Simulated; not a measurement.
Relaxation of CH6F2Si2 (intended: SMILES C[SiH2][SiH](F)F; torsions set: C1-Si2-Si3-F4 = 0 deg, H6-C1-Si2-Si3 = 60 deg). Method: PBE/def2-TZVP, restricted.

Input:
```yaml
crystal:
  periodic: [false, false, false]
  atoms:
    - { symbol: C, position_ang: [-0.4915, 0.2743, 1.58] }
    - { symbol: Si, position_ang: [0.7238, -0.3655, 0.3165] }
    - { symbol: Si, position_ang: [-0.0948, -0.026, -1.7328] }
    - { symbol: F, position_ang: [-1.6016, 0.7216, -1.6168] }
    - { symbol: F, position_ang: [0.9591, 0.9646, -2.5994] }
    - { symbol: H, position_ang: [-1.4552, -0.264, 1.4709] }
    - { symbol: H, position_ang: [-0.6535, 1.36, 1.4199] }
    - { symbol: H, position_ang: [-0.0871, 0.1069, 2.5994] }
    - { symbol: H, position_ang: [0.9373, -1.8049, 0.5268] }
    - { symbol: H, position_ang: [2.0008, 0.3491, 0.4588] }
    - { symbol: H, position_ang: [-0.2374, -1.3162, -2.4234] }
basis:
  gaussian: { orbitals: def2-TZVP }
hamiltonian:
  xc: pbe
magnetization:
  spin_polarized: false
relax:
  f_tol: 0.004
  max_steps: 150
  escape_saddle: false
```

Output:

```
[...]
mean field: 0.80 GiB planned
mean field evaluation 128: about -22315.8980 eV, gradient 2.5e-1 eV
mean field -22315.89809150 eV, -820.0941286037 hartree, gradient 1.3e-5 eV, S^2 0.000000; 0 other end points of the search recorded, 0 dependent functions left out
the calculation of the forces begins
reference -22315.89813633 eV, -820.0941302509 hartree; 29, 29 occupied and 174, 174 virtual orbitals, 1260 factors
relax step  17: F+E_penalty+E_count = -22315.89809150 eV  Δ(F+E_penalty+E_count) = -6.514e-3 eV  max|allowed force component| = 2.782e-1 eV/Å  Δτ_max = 0.0669 Å  (30 SCF iters, accepted)
these checks for a lower state are left out or cut short: starts, cluster_reference, orbital_swaps, neighbouring_geometries, increment
integrals: 0.12 GiB planned
1260 factors; their error is unknown
mean field: 0.80 GiB planned
mean field -22315.90565256 eV, -820.0944064676 hartree, gradient 2.1e-5 eV, S^2 0.000000; 0 other end points of the search recorded, 0 dependent functions left out
the calculation of the forces begins
reference -22315.90569749 eV, -820.0944081184 hartree; 29, 29 occupied and 174, 174 virtual orbitals, 1260 factors
relax step  18: F+E_penalty+E_count = -22315.90565256 eV  Δ(F+E_penalty+E_count) = -7.561e-3 eV  max|allowed force component| = 2.925e-2 eV/Å  Δτ_max = 0.1036 Å  (30 SCF iters, accepted)
these checks for a lower state are left out or cut short: starts, cluster_reference, orbital_swaps, neighbouring_geometries, increment
integrals: 0.13 GiB planned
1260 factors; their error is unknown
mean field: 0.80 GiB planned
mean field -22315.90845939 eV, -820.0945096167 hartree, gradient 2.4e-5 eV, S^2 0.000000; 0 other end points of the search recorded, 0 dependent functions left out
the calculation of the forces begins
reference -22315.90850406 eV, -820.0945112580 hartree; 29, 29 occupied and 174, 174 virtual orbitals, 1260 factors
relax step  19: F+E_penalty+E_count = -22315.90845939 eV  Δ(F+E_penalty+E_count) = -2.807e-3 eV  max|allowed force component| = 1.888e-1 eV/Å  Δτ_max = 0.1412 Å  (29 SCF iters, accepted)
these checks for a lower state are left out or cut short: starts, cluster_reference, orbital_swaps, neighbouring_geometries, increment
integrals: 0.13 GiB planned
1260 factors; their error is unknown
mean field: 0.80 GiB planned
mean field -22315.91084697 eV, -820.0945973585 hartree, gradient 1.3e-5 eV, S^2 0.000000; 0 other end points of the search recorded, 0 dependent functions left out
the calculation of the forces begins
reference -22315.91089152 eV, -820.0945989958 hartree; 29, 29 occupied and 174, 174 virtual orbitals, 1260 factors
relax step  20: F+E_penalty+E_count = -22315.91084697 eV  Δ(F+E_penalty+E_count) = -2.388e-3 eV  max|allowed force component| = 8.494e-2 eV/Å  Δτ_max = 0.0465 Å  (30 SCF iters, accepted)
these checks for a lower state are left out or cut short: starts, cluster_reference, orbital_swaps, neighbouring_geometries, increment
integrals: 0.13 GiB planned
1260 factors; their error is unknown
mean field: 0.80 GiB planned
mean field evaluation 160: about -22315.9123 eV, gradient 1.5e-5 eV
mean field -22315.91230935 eV, -820.0946511001 hartree, gradient 1.5e-5 eV, S^2 0.000000; 0 other end points of the search recorded, 0 dependent functions left out
the calculation of the forces begins
reference -22315.91235379 eV, -820.0946527330 hartree; 29, 29 occupied and 174, 174 virtual orbitals, 1260 factors
relax step  21: F+E_penalty+E_count = -22315.91230935 eV  Δ(F+E_penalty+E_count) = -1.462e-3 eV  max|allowed force component| = 4.922e-2 eV/Å  Δτ_max = 0.0624 Å  (30 SCF iters, accepted)
these checks for a lower state are left out or cut short: starts, cluster_reference, orbital_swaps, neighbouring_geometries, increment
integrals: 0.13 GiB planned
1260 factors; their error is unknown
mean field: 0.81 GiB planned
mean field -22315.91306086 eV, -820.0946787173 hartree, gradient 1.7e-5 eV, S^2 0.000000; 0 other end points of the search recorded, 0 dependent functions left out
the calculation of the forces begins
reference -22315.91310521 eV, -820.0946803472 hartree; 29, 29 occupied and 174, 174 virtual orbitals, 1260 factors
relax step  22: F+E_penalty+E_count = -22315.91306086 eV  Δ(F+E_penalty+E_count) = -7.515e-4 eV  max|allowed force component| = 6.596e-2 eV/Å  Δτ_max = 0.0792 Å  (30 SCF iters, accepted)
these checks for a lower state are left out or cut short: starts, cluster_reference, orbital_swaps, neighbouring_geometries, increment
integrals: 0.13 GiB planned
1260 factors; their error is unknown
mean field: 0.80 GiB planned
mean field -22315.91329357 eV, -820.0946872693 hartree, gradient 1.0e-5 eV, S^2 0.000000; 0 other end points of the search recorded, 0 dependent functions left out
the calculation of the forces begins
reference -22315.91333793 eV, -820.0946888994 hartree; 29, 29 occupied and 174, 174 virtual orbitals, 1260 factors
relax step  23: F+E_penalty+E_count = -22315.91329357 eV  Δ(F+E_penalty+E_count) = -2.327e-4 eV  max|allowed force component| = 2.540e-2 eV/Å  Δτ_max = 0.0151 Å  (31 SCF iters, accepted)
these checks for a lower state are left out or cut short: starts, cluster_reference, orbital_swaps, neighbouring_geometries, increment
integrals: 0.13 GiB planned
1260 factors; their error is unknown
mean field: 0.80 GiB planned
mean field -22315.91337055 eV, -820.0946900982 hartree, gradient 1.0e-5 eV, S^2 0.000000; 0 other end points of the search recorded, 0 dependent functions left out
the calculation of the forces begins
reference -22315.91341491 eV, -820.0946917287 hartree; 29, 29 occupied and 174, 174 virtual orbitals, 1260 factors
relax step  24: F+E_penalty+E_count = -22315.91337055 eV  Δ(F+E_penalty+E_count) = -7.698e-5 eV  max|allowed force component| = 1.883e-2 eV/Å  Δτ_max = 0.0169 Å  (31 SCF iters, accepted)
these checks for a lower state are left out or cut short: starts, cluster_reference, orbital_swaps, neighbouring_geometries, increment
integrals: 0.13 GiB planned
1260 factors; their error is unknown
mean field: 0.81 GiB planned
mean field -22315.91340139 eV, -820.0946912316 hartree, gradient 1.0e-5 eV, S^2 0.000000; 0 other end points of the search recorded, 0 dependent functions left out
the calculation of the forces begins
reference -22315.91344577 eV, -820.0946928625 hartree; 29, 29 occupied and 174, 174 virtual orbitals, 1260 factors
relax step  25: F+E_penalty+E_count = -22315.91340139 eV  Δ(F+E_penalty+E_count) = -3.084e-5 eV  max|allowed force component| = 7.184e-3 eV/Å  Δτ_max = 0.0079 Å  (32 SCF iters, accepted)
these checks for a lower state are left out or cut short: starts, cluster_reference, orbital_swaps, neighbouring_geometries, increment
integrals: 0.13 GiB planned
1260 factors; their error is unknown
mean field: 0.81 GiB planned
mean field evaluation 192: about -22315.9134 eV, gradient 2.7e-4 eV
mean field -22315.91340701 eV, -820.0946914383 hartree, gradient 1.9e-5 eV, S^2 0.000000; 0 other end points of the search recorded, 0 dependent functions left out
the calculation of the forces begins
reference -22315.91345140 eV, -820.0946930694 hartree; 29, 29 occupied and 174, 174 virtual orbitals, 1260 factors
relax step  26: F+E_penalty+E_count = -22315.91340701 eV  Δ(F+E_penalty+E_count) = -5.627e-6 eV  max|allowed force component| = 3.104e-3 eV/Å  Δτ_max = 0.0036 Å  (23 SCF iters, accepted)
integrals: 0.13 GiB planned
1260 factors; their error is unknown
mean field: 0.81 GiB planned
mean field -22315.91340701 eV, -820.0946914383 hartree, gradient 1.9e-5 eV, S^2 0.000000; 1 other end points of the search recorded, 0 dependent functions left out
the calculation of the forces begins
reference -22315.91345140 eV, -820.0946930694 hartree; 29, 29 occupied and 174, 174 virtual orbitals, 1260 factors
Total energy: -22315.91345140 eV, -820.0946930694 hartree
Atom 0 at    -0.355361     0.494263     1.646795 Å, force     0.000607     0.000833    -0.003104 eV/Å
Atom 1 at     0.601366    -0.531071     0.385757 Å, force    -0.000576     0.000583     0.002483 eV/Å
Atom 2 at    -0.094587    -0.085844    -1.818687 Å, force     0.002519    -0.002316     0.000705 eV/Å
Atom 3 at    -1.675731    -0.394429    -1.959487 Å, force     0.000475     0.003093    -0.000732 eV/Å
Atom 4 at     0.101668     1.486623    -2.140982 Å, force    -0.003068    -0.000871    -0.000449 eV/Å
Atom 5 at    -1.431067     0.278499     1.588529 Å, force     0.000199    -0.000472     0.000261 eV/Å
Atom 6 at    -0.209492     1.568110     1.465815 Å, force    -0.000324    -0.000745     0.000829 eV/Å
Atom 7 at    -0.011444     0.265470     2.665375 Å, force     0.000243    -0.000223     0.000035 eV/Å
Atom 8 at     0.413618    -1.999230     0.624040 Å, force    -0.000334    -0.000182    -0.000228 eV/Å
Atom 9 at     2.071201    -0.244357     0.455585 Å, force     0.000276    -0.000050    -0.000608 eV/Å
Atom 10 at     0.589730    -0.838135    -2.912842 Å, force    -0.000016     0.000352     0.000810 eV/Å
Dipole moment:     0.146397    -0.105622     0.338992 e Å
```

Vibrations at the relaxed geometry, end of the output:

```
Atom 3 at    -1.675731    -0.394429    -1.959487 Å, force     0.000460     0.003070    -0.000741 eV/Å
Atom 4 at     0.101668     1.486623    -2.140982 Å, force    -0.002976    -0.000755    -0.000479 eV/Å
Atom 5 at    -1.431067     0.278499     1.588529 Å, force     0.000161    -0.000467     0.000340 eV/Å
Atom 6 at    -0.209492     1.568110     1.465815 Å, force    -0.000390    -0.000704     0.000890 eV/Å
Atom 7 at    -0.011444     0.265470     2.665375 Å, force     0.000260    -0.000226     0.000070 eV/Å
Atom 8 at     0.413618    -1.999230     0.624040 Å, force    -0.000303    -0.000159    -0.000199 eV/Å
Atom 9 at     2.071201    -0.244357     0.455585 Å, force     0.000259    -0.000051    -0.000604 eV/Å
Atom 10 at     0.589730    -0.838135    -2.912842 Å, force    -0.000027     0.000351     0.000827 eV/Å
Dipole moment:     0.146396    -0.105623     0.338988 e Å
Vibrations: 37.38 94.16 120.38 168.35 251.63 322.22 397.58 419.65 587.87 650.88 697.19 784.47 787.52 804.72 858.72 875.10 888.80 900.26 1234.27 1408.16 1410.11 2142.24 2150.73 2167.24 2980.98 3063.06 3066.90 cm⁻¹, zero-point energy 1.814545 eV
```

Outcome: the intended bonds are there; minimum. Bonds are judged by distance (1.2 times the sum of covalent radii, 1.32 for bridging hydrogen, 1.5 where pieces are held stiffly; atoms across a flat four-ring of two O, N, S or halogen bridges, and doubly bridged s-block atoms, are not joined).
